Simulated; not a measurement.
Basis sets compared for Mn(dadMe)Br2 (C₄H₈Br₂MnN₂). The state is a sextet with charge 0. Geometry PBE-D4/def2-SVP. The program on 4 threads of Arm Neoverse V2 on a shared host; times are rough, and most runs start from earlier orbitals.

```xyz
17

Mn   -1.204    0.553   -0.791
N    -0.606    0.098    1.202
C    -1.333    0.468    2.396
C     0.632   -0.311    1.268
C     1.326   -0.586    0.020
N     0.775   -0.175   -1.090
C     1.366   -0.484   -2.373
H    -1.664    1.523    2.288
H    -0.731    0.354    3.323
H    -2.254   -0.148    2.475
H     1.154   -0.450    2.236
H     2.290   -1.134    0.030
H     2.303   -1.075   -2.287
H     0.619   -1.045   -2.974
H     1.573    0.459   -2.922
Br   -1.882    2.807   -0.494
Br   -2.364   -0.855   -2.307
```

The order of the spin states hangs on the level: the quartet lies 0.06 eV below the sextet at PBE-D4/def2-TZVP, but 0.57 eV above it at PBE0-D4/def2-TZVP. The quartet is doubtful at PBE-D4/def2-TZVP (⟨S²⟩ 4.22, where a pure state has 3.75). The quartet is doubtful at PBE0-D4/def2-TZVP (⟨S²⟩ 4.61, where a pure state has 3.75).

Binding counts from free atoms (Mn sextet, N quartet, C triplet, H doublet, Br doublet) in the same basis, without a counterpoise term.

```csv
level,functions,energy (Eh),HOMO (eV),LUMO (eV),binding per atom (eV),wall time
PBE-D4/def2-SVP,219,-6563.9131,-4.86,-4.19,4.18,9.5 s
PBE0-D4/def2-SVP,219,-6564.1382,-6.19,-3.68,4.05,16 s
```

Estimate the rows for PBE-D4/def2-TZVP, PBE0-D4/def2-TZVP.


```tsv
level	functions	energy (Eh)	HOMO (eV)	LUMO (eV)	binding per atom (eV)	wall time
PBE-D4/def2-TZVP	375	-6564.9854	-5.05	-4.36	–	19 s
PBE0-D4/def2-TZVP	375	-6565.2003	-6.37	-3.78	4.00	81 s
```
